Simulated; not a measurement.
# Nudged elastic band run: ZrSi24H10Cl4

input.yaml

```yaml
crystal:
  lattice:
    - [11.518769, 0.0, 0.0]
    - [3.83959, 6.650365, 0.0]
    - [0.0, 0.0, 19.868765]
  atoms:
    - { symbol: H, position: [0.1111111, 0.1666667, 0.0503303] }
    - { symbol: H, position: [0.4444444, 0.1666667, 0.0503303] }
    - { symbol: H, position: [0.7777778, 0.1666667, 0.0503303] }
    - { symbol: H, position: [0.1111111, 0.6666667, 0.0503303] }
    - { symbol: H, position: [0.4444444, 0.6666667, 0.0503303] }
    - { symbol: H, position: [0.7777778, 0.6666667, 0.0503303] }
    - { symbol: Si, position: [0.1111111, 0.1666667, 0.1258256] }
    - { symbol: Si, position: [0.4444444, 0.1666667, 0.1258256] }
    - { symbol: Si, position: [0.7777778, 0.1666667, 0.1258256] }
    - { symbol: Si, position: [0.1111111, 0.6666667, 0.1258256] }
    - { symbol: Si, position: [0.4444444, 0.6666667, 0.1258256] }
    - { symbol: Si, position: [0.7777778, 0.6666667, 0.1258256] }
    - { symbol: Si, position: [-0.11078102, 0.33433632, 0.16235224] }
    - { symbol: Si, position: [0.22274701, 0.33275849, 0.16576358] }
    - { symbol: Si, position: [0.55537572, 0.33360925, 0.16439771] }
    - { symbol: Si, position: [-0.11053745, 0.83151077, 0.161796] }
    - { symbol: Si, position: [0.21855112, 0.83679939, 0.16762836] }
    - { symbol: Si, position: [0.55556646, 0.83365289, 0.16571511] }
    - { symbol: Si, position: [-0.10608078, 0.33423771, 0.28065962] }
    - { symbol: Si, position: [0.23750395, 0.30759407, 0.28453213] }
    - { symbol: Si, position: [0.56196947, 0.32913598, 0.28280631] }
    - { symbol: Si, position: [-0.10068104, 0.818777, 0.27986443] }
    - { symbol: Si, position: [0.24816572, 0.82869128, 0.29037225] }
    - { symbol: Si, position: [0.55848275, 0.83563876, 0.28462167] }
    - { symbol: Si, position: [0.01882266, -0.01337148, 0.29190066] }
    - { symbol: Si, position: [0.34897059, -0.00488444, 0.34277335] }
    - { symbol: Si, position: [0.67679986, -0.00475601, 0.32033309] }
    - { symbol: Si, position: [0.01335703, 0.48721602, 0.32054473] }
    - { symbol: Si, position: [0.33978538, 0.48948051, 0.32202715] }
    - { symbol: Si, position: [0.67167458, 0.49848868, 0.32076853] }
    - { symbol: H, position: [0.68134446, -0.00699435, 0.39593005] }
    - { symbol: H, position: [0.00151248, 0.4970474, 0.39591749] }
    - { symbol: H, position: [0.34370457, 0.48581002, 0.39765872] }
    - { symbol: H, position: [0.67743032, 0.49013575, 0.39638764] }
    - { symbol: Zr, position: [0.69058509, 0.27314078, 0.58537627] }
    - { symbol: Cl, position: [0.8797693, 0.06386082, 0.52123138] }
    - { symbol: Cl, position: [0.6445282, 0.6045217, 0.5771612] }
    - { symbol: Cl, position: [0.50772461, 0.2509594, 0.54664557] }
    - { symbol: Cl, position: [0.73127459, 0.17145499, 0.69755091] }
basis:
  ecutwfc: 420.0
kpoints:
  mp_grid: { grid: [1, 2, 1] }
hamiltonian:
  xc: pbe
  pseudopotentials: { kind: paw, paw: { folder: soft_1 } }
scf:
  occupations: { method: fermi_dirac, width: 0.02 }
  lower_state_search: "off"
neb:
  images: 5
  f_tol: 0.05
  initial_path: idpp
  max_iterations: 29
  constraints: [{ sites: [0, 1, 2, 3, 4, 5, 6, 7, 8, 9, 10, 11] }]
  final_atoms:
    - { symbol: H, position: [0.11111112, 0.16666666, 0.05033025] }
    - { symbol: H, position: [0.44444446, 0.16666666, 0.05033025] }
    - { symbol: H, position: [0.77777781, 0.16666666, 0.05033025] }
    - { symbol: H, position: [0.11111112, 0.66666663, 0.05033025] }
    - { symbol: H, position: [0.44444446, 0.66666663, 0.05033025] }
    - { symbol: H, position: [0.77777781, 0.66666663, 0.05033025] }
    - { symbol: Si, position: [0.11111112, 0.16666666, 0.12582564] }
    - { symbol: Si, position: [0.44444446, 0.16666666, 0.12582564] }
    - { symbol: Si, position: [0.77777781, 0.16666666, 0.12582564] }
    - { symbol: Si, position: [0.11111112, 0.66666663, 0.12582564] }
    - { symbol: Si, position: [0.44444446, 0.66666663, 0.12582564] }
    - { symbol: Si, position: [0.77777781, 0.66666663, 0.12582564] }
    - { symbol: Si, position: [-0.11107951, 0.33305138, 0.16517797] }
    - { symbol: Si, position: [0.22229061, 0.33328655, 0.1637792] }
    - { symbol: Si, position: [0.55570021, 0.33344429, 0.16405945] }
    - { symbol: Si, position: [-0.11115589, 0.83491058, 0.16582392] }
    - { symbol: Si, position: [0.22181837, 0.83312682, 0.16264273] }
    - { symbol: Si, position: [0.55487727, 0.83373133, 0.16485992] }
    - { symbol: Si, position: [-0.10784787, 0.32930371, 0.284272] }
    - { symbol: Si, position: [0.2209995, 0.33653541, 0.28215214] }
    - { symbol: Si, position: [0.55695464, 0.33193267, 0.28231192] }
    - { symbol: Si, position: [-0.10895688, 0.83919178, 0.28533044] }
    - { symbol: Si, position: [0.21808769, 0.83151237, 0.28015676] }
    - { symbol: Si, position: [0.55751998, 0.83025449, 0.28423348] }
    - { symbol: Si, position: [0.00404106, 0.00129412, 0.33069484] }
    - { symbol: Si, position: [0.32897727, -0.0010957, 0.31588555] }
    - { symbol: Si, position: [0.66677367, 0.00074235, 0.32221045] }
    - { symbol: Si, position: [-0.0009407, 0.50412429, 0.32126579] }
    - { symbol: Si, position: [0.33490612, 0.4993858, 0.32015207] }
    - { symbol: Si, position: [0.66878893, 0.49620181, 0.32222262] }
    - { symbol: H, position: [0.66118119, 0.00332946, 0.39762271] }
    - { symbol: H, position: [0.00327694, 0.50099312, 0.3967554] }
    - { symbol: H, position: [0.33372825, 0.50032123, 0.39561146] }
    - { symbol: H, position: [0.66719091, 0.49542827, 0.3978453] }
    - { symbol: Zr, position: [1.04732404, -0.00085669, 0.46973833] }
    - { symbol: Cl, position: [0.29966274, -0.00272522, 0.42363814] }
    - { symbol: Cl, position: [1.01305103, 0.29447448, 0.52163431] }
    - { symbol: Cl, position: [0.84797861, 0.00673417, 0.49565205] }
    - { symbol: Cl, position: [1.20531807, -0.3000564, 0.52139754] }
  order_check: true
```

Run as:

```bash
$ dft run input.yaml --threads 2 --pin off --max-ram 5120MiB --backend cpu --events-out ev --progress --plain --runs-dir out
```

Output, in part (warnings, iteration lines):

```
NEB end point (image 0): max|allowed force component| = 1.150e-2 eV/Å (the criterion of neb.relax_end_points is 1.000e-2)
NEB end point (image 6): max|allowed force component| = 1.904e-2 eV/Å (the criterion of neb.relax_end_points is 1.000e-2)
NEB iter   1: max|band force component| = 3.597e0 eV/Å  barrier→ = 5.3814 eV  barrier← = 6.8284 eV  Δτ_max = 0.2000 Å  (110 SCF iters)
NEB iter   2: max|band force component| = 1.588e0 eV/Å  barrier→ = 4.5990 eV  barrier← = 6.0461 eV  Δτ_max = 0.2000 Å  (60 SCF iters)
NEB iter   3: max|band force component| = 2.970e0 eV/Å  barrier→ = 4.3254 eV  barrier← = 5.7725 eV  Δτ_max = 0.1019 Å  (59 SCF iters)
NEB iter   4: max|band force component| = 1.925e0 eV/Å  barrier→ = 4.2353 eV  barrier← = 5.6823 eV  Δτ_max = 0.2000 Å  (54 SCF iters)
NEB iter   5: max|band force component| = 1.334e0 eV/Å  barrier→ = 4.1107 eV  barrier← = 5.5577 eV  Δτ_max = 0.2000 Å  (51 SCF iters)
NEB iter   6: max|band force component| = 6.452e-1 eV/Å  barrier→ = 3.9418 eV  barrier← = 5.3889 eV  Δτ_max = 0.2000 Å  (51 SCF iters)
NEB iter   7: max|band force component| = 7.872e-1 eV/Å  barrier→ = 3.6000 eV  barrier← = 5.0470 eV  Δτ_max = 0.2000 Å  (51 SCF iters)
NEB iter   8: max|band force component| = 9.015e-1 eV/Å  barrier→ = 3.1226 eV  barrier← = 4.5697 eV  Δτ_max = 0.2000 Å  (46 SCF iters)
[... lines left out ...]
Error: NEB band did not converge after 29 iterations: max|band force component| = 3.61e-1 eV/Å (threshold 5.0e-2); raise `neb.max_iterations` in a new run, which can start from the last band evaluated (`neb.initial_path`, with `crystal.atoms` and `neb.final_atoms` set to its first and last images), …
```

It did not converge within its limit. The band didn't meet its force threshold, so its energies are provisional: the largest band force was still 0.36 eV/Å, and over the last iterations the top moved between 3.43 and 3.53 eV. Neighbouring images lie up to 4.5 Å apart, so the band is torn or far too coarse. Inner images lie below an end point, which means an intermediate or an end that isn't the lowest structure nearby. Limits of this set-up: coarse k mesh, slab without dipole correction, no dispersion correction for a molecule that may bind weakly.

Final band (atoms are numbered from 1 in the order of the input):

```tsv
image	path coordinate (Å)	energy (eV)	Si25–Zr35 (Å)	Si26–Cl36 (Å)
0	0.00	0.00	6.69	6.26
1	4.51	-0.09	4.58	4.49
2	9.03	0.00	6.15	5.77
3	13.54	0.00	5.78	7.40
4	18.06	3.43	5.24	3.54
5	22.14	-0.64	3.09	2.12
6	26.21	-1.45	2.81	2.17
```

Time of the run: 45 min on 2 threads of Arm Neoverse V1 (shared host), peak memory 3.4 GiB.
